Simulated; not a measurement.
The astatine ion At2+ inside a hard spherical wall (all orbitals vanish at R), configuration held at [Hg] 6p3 and not refilled when levels cross. Calculated with a radial shooting solver on a logarithmic mesh with Libxc functionals: scalar-relativistic Kohn-Sham, PBE, spin-polarised, spherical densities, finite nucleus; open shells are filled with parallel spins first (spin-orbit coupling, left out, can overturn this in heavy ions); Fermi nuclear charge, rms radius 5.5391 fm. Eigenvalues in eV for spin up, with the zero of energy where the potential of the charges vanishes at infinity; a dash marks a level that is unbound or too diffuse for the functional's potential to be trusted. A positive occupied level is held by the wall or, in an anion where self-interaction has pushed it up, behind a barrier. The pressure on the wall is -dE/dV.

| R (bohr) | E (hartree) | kinetic (hartree) | e(5p) | e(5d) | e(6s) | e(6p) | e(7s, empty) | e(6d, empty) | pressure (GPa) |
|---|---|---|---|---|---|---|---|---|---|
| free | -22858.9295 | 26096.324 | -135.93 | -58.729 | -38.037 | -24.017 | -11.511 | -10.695 | 0 |
| 12 | -22858.9295 | 26096.324 | -135.93 | -58.729 | -38.037 | -24.017 | -11.510 | -10.695 | < 0.0001 |
| 10 | -22858.9295 | 26096.324 | -135.93 | -58.729 | -38.037 | -24.017 | -11.494 | -10.689 | < 0.0001 |
| 7 | -22858.9291 | 26096.331 | -135.91 | -58.709 | -38.020 | -23.999 | -10.820 | -10.413 | 0.0484 |
| 6 | -22858.9256 | 26096.370 | -135.79 | -58.602 | -37.937 | -23.901 | -9.393 | -9.795 | 0.535 |
| 5 | -22858.8992 | 26096.600 | -135.26 | -58.088 | -37.535 | -23.370 | -5.182 | -7.891 | 5.65 |
| 3.5 | -22858.3524 | 26099.854 | -130.41 | -53.565 | -33.222 | -16.891 | 23.466 | 5.981 | 218 |
| 3 | -22857.3479 | 26104.849 | -125.27 | -48.819 | -27.193 | -7.963 | 53.723 | 21.449 | 849 |
| 2 | -22843.4750 | 26162.660 | -91.047 | -13.706 | 37.190 | 77.181 | 266.47 | 137.86 | 23300 |

Timing: 9 timed runs behind this took 0.22 to 0.25 s of wall time each (median 0.23 s), on one thread (processor not recorded).
